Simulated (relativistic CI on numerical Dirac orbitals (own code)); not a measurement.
# Calculated levels, Og30+

Method of calculation: Dirac-Coulomb-Breit CI, orbitals from a KLI potential per configuration, a model potential for QED, unscaled Slater integrals (own radial code, finite nucleus).

Configurations in the expansion (outside the closed core [Kr] 4d10 4f14 5p6 5d10): 5s2.5f8.6s2, 5s2.5f10, 5s2.5f9.6s, 5s2.5f7.6s2.7s, 5s.5f9.6s2, 5s.5f10.6s, 5f10.6s2. The list is cut by size and lacks configurations that can hold low levels.

```tsv
No.	Configuration	Term	J	E (eV)	%	Lifetime (s)	jj configuration (%)
41	5s2.5f8.6s2	3I	6	20.3599	23	2.50e-04	5f5/2^5 5f7/2^3 (66)
42	5s2.5f8.6s2	3D	1	20.3785	65	2.98e-04	5f5/2^5 5f7/2^3 (87)
43	5s2.5f8.6s2	5H	7	20.9603	43	7.03e-05	5f5/2^4 5f7/2^4 (97)
44	5s2.5f8.6s2	3G	4	21.1881	28	2.58e-04	5f5/2^5 5f7/2^3 (72)
45	5s2.5f9.6s	3G°	4	21.5721	19	7.74e-03	5f7/2^3 6s (91)
46	5s2.5f8.6s2	5L	10	21.5968	42	8.46e-05	5f5/2^4 5f7/2^4 (96)
47	5s2.5f8.6s2	5D	3	21.6701	18	4.03e-05	5f5/2^4 5f7/2^4 (80)
48	5s2.5f8.6s2	5L	9	21.6924	53	9.41e-05	5f5/2^4 5f7/2^4 (92)
49	5s2.5f8.6s2	5L	8	21.7564	43	1.02e-04	5f5/2^4 5f7/2^4 (95)
50	5s2.5f9.6s	3P°	2	21.8270	27		5f7/2^3 6s (93)
51	5s2.5f8.6s2	5I	4	21.8971	20	5.31e-05	5f5/2^4 5f7/2^4 (75)
52	5s2.5f8.6s2	3F	2	22.1352	34	1.16e-03	5f5/2^5 5f7/2^3 (75)
53	5s2.5f8.6s2	5H	6	22.4701	37	5.84e-05	5f5/2^4 5f7/2^4 (91)
54	5s2.5f9.6s	3G°	5	22.5518	21	3.95e-03	5f7/2^3 6s (86)
55	5s2.5f9.6s	3D°	1	22.5847	30	1.54e-01	5f7/2^3 6s (92)
56	5s2.5f8.6s2	3G	4	22.6902	27	1.08e-04	5f5/2^5 5f7/2^3 (55)
57	5s2.5f8.6s2	3G	3	22.6910	27	5.66e-04	5f5/2^5 5f7/2^3 (70)
58	5s2.5f8.6s2	5G	5	22.7374	19	6.02e-05	5f5/2^4 5f7/2^4 (82)
59	5s2.5f8.6s2	3H	5	23.2798	30	1.11e-04	5f5/2^5 5f7/2^3 (54)
60	5s2.5f8.6s2	3N	11	23.3904	53	3.28e-04	5f5/2^4 5f7/2^4 (100)
61	5s2.5f8.6s2	3O	12	23.4525	65	4.84e+00	5f5/2^4 5f7/2^4 (99)
62	5s2.5f8.6s2	5I	8	23.5579	27	7.05e-05	5f5/2^4 5f7/2^4 (96)
63	5s2.5f8.6s2	3F	4	23.5749	25	6.22e-05	5f5/2^4 5f7/2^4 (77)
64	5s2.5f8.6s2	5K	9	23.6260	42	7.00e-05	5f5/2^4 5f7/2^4 (98)
65	5s2.5f8.6s2	5H	3	23.6718	35	6.51e-05	5f5/2^4 5f7/2^4 (91)
66	5s2.5f8.6s2	5G	6	23.6904	22	6.28e-05	5f5/2^4 5f7/2^4 (95)
67	5s2.5f8.6s2	5G	2	23.8690	35	4.93e-05	5f5/2^4 5f7/2^4 (89)
68	5s2.5f8.6s2	5I	7	23.9201	38	8.84e-05	5f5/2^4 5f7/2^4 (94)
69	5s2.5f8.6s2	5P	1	24.1262	33	5.52e-05	5f5/2^4 5f7/2^4 (86)
70	5s2.5f9.6s	3D°	3	24.3848	27	4.53e-02	5f7/2^3 6s (86)
71	5s2.5f8.6s2	5I	5	24.4160	26	5.99e-05	5f5/2^4 5f7/2^4 (91)
72	5s2.5f8.6s2	5G	4	24.7494	26	4.20e-05	5f5/2^4 5f7/2^4 (95)
73	5s2.5f8.6s2	3M	10	24.8048	71	4.29e-04	5f5/2^4 5f7/2^4 (99)
74	5s2.5f8.6s2	5P	3	24.8530	25	7.19e-05	5f5/2^4 5f7/2^4 (83)
75	5s2.5f8.6s2	3P	1	24.8819	25	4.72e-05	5f5/2^4 5f7/2^4 (77)
76	5s2.5f9.6s	3F°	4	24.9751	25	1.07e-02	5f7/2^3 6s (72)
77	5s2.5f8.6s2	5H	7	25.1193	34	8.48e-05	5f5/2^4 5f7/2^4 (96)
78	5s2.5f8.6s2	5F	2	25.2356	26	5.70e-05	5f5/2^4 5f7/2^4 (89)
79	5s2.5f9.6s	3F°	2	25.3074	27	5.35e-02	5f7/2^3 6s (83)
80	5s2.5f8.6s2	3K	8	25.5142	45	2.24e-04	5f5/2^4 5f7/2^4 (99)
81	5s2.5f8.6s2	3I	6	25.5432	19	8.89e-05	5f5/2^4 5f7/2^4 (90)
82	5s2.5f8.6s2	5H	5	25.7318	24	1.01e-04	5f5/2^4 5f7/2^4 (85)
83	5s2.5f8.6s2	3H	4	25.9047	22	8.11e-05	5f5/2^4 5f7/2^4 (83)
84	5s2.5f8.6s2	3K	7	26.1845	31	1.13e-04	5f5/2^4 5f7/2^4 (96)
85	5s2.5f8.6s2	3L	9	26.2374	38	5.71e-04	5f5/2^4 5f7/2^4 (95)
86	5s2.5f9.6s	7H°	7	26.2655	54	8.26e-05	5f5/2^5 5f7/2^4 6s (81)
87	5s2.5f8.6s2	3I	6	26.3482	28	2.05e-04	5f5/2^4 5f7/2^4 (93)
88	5s2.5f9.6s	3F°	3	26.4499	16	5.15e-03	5f7/2^3 6s (68)
89	5s2.5f8.6s2	3K	8	26.5415	39	8.12e-05	5f5/2^4 5f7/2^4 (91)
90	5s2.5f8.6s2	3I	7	26.5731	26	1.15e-04	5f5/2^4 5f7/2^4 (92)
91	5s2.5f9.6s	7F°	6	26.8158	34	1.62e-04	5f5/2^5 5f7/2^4 6s (88)
92	5s2.5f8.6s2	3H	5	26.8181	27	1.02e-04	5f5/2^4 5f7/2^4 (89)
93	5s2.5f8.6s2	3F	2	26.9194	58	1.33e-04	5f5/2^4 5f7/2^4 (95)
94	5s2.5f8.6s2	1I	6	27.1659	23	6.64e-05	5f5/2^4 5f7/2^4 (94)
95	5s2.5f8.6s2	5G	3	27.1938	24	5.41e-05	5f5/2^4 5f7/2^4 (80)
96	5s2.5f9.6s	7H°	8	27.3616	35	7.56e-05	5f5/2^5 5f7/2^4 6s (83)
97	5s2.5f8.6s2	3I	5	27.3865	21	9.31e-05	5f5/2^4 5f7/2^4 (87)
98	5s2.5f8.6s2	3H	4	27.4221	36	1.22e-04	5f5/2^4 5f7/2^4 (93)
99	5s2.5f8.6s2	3P	0	27.9553	48	7.06e-04	5f5/2^4 5f7/2^4 (87)
100	5s2.5f8.6s2	3G	3	27.9884	36	1.34e-04	5f5/2^4 5f7/2^4 (83)
101	5s2.5f8.6s2	3F	2	28.3643	23	9.74e-05	5f5/2^4 5f7/2^4 (79)
102	5s2.5f8.6s2	3P	1	28.4686	41	1.21e-04	5f5/2^4 5f7/2^4 (85)
103	5s2.5f8.6s2	3H	4	28.5215	25	8.08e-05	5f5/2^4 5f7/2^4 (77)
104	5s2.5f8.6s2	3G	4	28.6285	36	7.11e-05	5f5/2^4 5f7/2^4 (78)
105	5s2.5f8.6s2	3M	8	28.8132	27	7.13e-05	5f5/2^4 5f7/2^4 (89)
106	5s2.5f8.6s2	3H	6	28.8930	29	7.98e-05	5f5/2^4 5f7/2^4 (92)
107	5s2.5f8.6s2	3H	5	28.9231	23	6.72e-05	5f5/2^4 5f7/2^4 (86)
108	5s2.5f8.6s2	5D	3	28.9565	41	2.47e-05	5f5/2^3 5f7/2^5 (76)
109	5s2.5f9.6s	7F°	5	29.0431	24	7.98e-05	5f5/2^5 5f7/2^4 6s (79)
110	5s2.5f9.6s	7F°	3	29.0587	26	1.05e-04	5f5/2^5 5f7/2^4 6s (88)
```

Energies count from the lowest computed level; ° marks odd parity; lifetimes are radiative, by E1, M1, E2, M2 decay to levels of this space only. Filled j subshells are mostly left out of the jj labels.

The mean weight of the leading LS term, summed over parents, in these 70 levels is 32 %, and that of the leading jj configuration (from the same eigenvectors) 86 %, so jj coupling describes them better and the LS labels are nominal.

At this charge transitions that keep the count of f electrons are usually good to a few per cent. Terms inside the open d or f shell come out 10 to 20 % too wide with unscaled integrals. Levels that differ in their count of f electrons can be misplaced by several ten thousand cm⁻¹, since the correlation energy of f electrons is missing or only estimated; rates across such gaps can be off by orders of magnitude.

LS names give the leading component of a level, which can be under half, so a name can repeat, a term be missing and a line seem to break the LS rules.

The calculation behind this took 1.4 s of wall time on one thread (processor not recorded).
